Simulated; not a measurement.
Two members of one family (Same ligands, another metal), computed with an electronic-structure code in the gas phase; def2 core potentials for Au, no spin–orbit coupling. The two geometries come from different levels. Binding counts from free atoms in the multiplicity of their measured ground term, without zero-point energy. Names give formal oxidation states. A dash marks a value that wasn't run or was left out as unsound. The structures are stationary points that may keep the symmetry of their start. Remarks come from the PBE and PBE0 runs and from stability tests at other levels; not every state was tested. HOMO above LUMO (over both spins in singlets and doublets, within one spin in higher multiplets; at PBE or PBE0), or a gap under 0.15 eV within one spin, warns that the state may not be the lowest or that an electron is smeared out.

First: Cu(NCMe)F (singlet, charge 0, PBE-D4/def2-SVP geometry).

```xyz
8

Cu    2.0256   -0.9003    1.5882
N     0.6995   -0.3089    0.5464
C    -0.1743    0.0778   -0.1373
C    -1.2519    0.5559   -0.9816
H    -1.8995    1.2610   -0.4216
H    -1.8754   -0.2907   -1.3325
H    -0.8453    1.0834   -1.8694
F     3.3212   -1.4782    2.6078
```

```
                level  HOMO (eV)  LUMO (eV)  gap (eV)  vertical IE (eV)  vertical triplet (eV)  binding per atom (eV)
LDA (SPW92)/def2-TZVP      -5.73      -2.15      3.58                 –                      –                   4.79
      PBE-D4/def2-SVP      -4.91      -1.62      3.30                 –                      –                   4.33
     PBE-D4/def2-TZVP      -5.45      -1.90      3.55              9.12                   4.57                   4.25
  r2SCAN-D4/def2-TZVP      -5.46      -1.70      3.76              8.92                   4.46                   4.11
     PBE0-D4/def2-SVP      -6.27      -0.79      5.48                 –                      –                   4.13
```

Metal–donor distances: 1 × N 1.79 Å, 1 × F 1.75 Å.

Second: Au(NCMe)F (singlet, charge 0, PBE0-D4/def2-SVP geometry).

```xyz
8

Au    2.092   -1.483    1.117
N     0.646   -0.458    0.340
C    -0.218    0.155   -0.119
C    -1.300    0.921   -0.694
H    -1.484    1.823   -0.091
H    -2.217    0.316   -0.721
H    -1.042    1.225   -1.719
F     3.523   -2.499    1.888
```

**Question.** Estimate the same table for the second.

**Answer.** 
```tsv
level	HOMO (eV)	LUMO (eV)	gap (eV)	vertical IE (eV)	vertical triplet (eV)	binding per atom (eV)
LDA (SPW92)/def2-TZVP	-6.38	-2.03	4.36	–	–	4.70
PBE-D4/def2-SVP	-5.87	-1.66	4.20	–	–	4.17
PBE-D4/def2-TZVP	-6.12	-1.78	4.34	9.57	5.08	4.14
r2SCAN-D4/def2-TZVP	-6.35	-1.57	4.78	9.62	5.14	4.00
PBE0-D4/def2-SVP	-7.34	-0.77	6.57	–	–	3.99
```

Metal–donor distances: 1 × N 1.94 Å, 1 × F 1.92 Å. Remarks: gap within one spin near zero at PBE or PBE0 (+1 doublet).

Timing: 22 timed runs behind this (inputs of 8 atoms) took 0.7 to 50 s of wall time each (median 3.4 s), on 4 threads of Arm Neoverse V2. Among them: PBE-D4/def2-SVP single point (2 runs), 0.7 to 0.85 s each; PBE0-D4/def2-SVP single point (2 runs), 1 to 1.1 s each; PBE0-D4/def2-TZVP single point (2 runs), 2 s each; PBE0-D4/def2-SVP relaxation, 8 s; PBE-D4/def2-TZVP single point (6 runs), 1.4 to 31 s each; r2SCAN-D4/def2-TZVP single point (6 runs), 3.3 to 50 s each. Launch command: `dft run in.yaml --threads 4 --pin off --events-out ev --progress --plain --max-ram 3916MiB`. The times give a sense of scale, and aren't a controlled comparison. The hosts were shared, so the times are rough. The program was a development build.
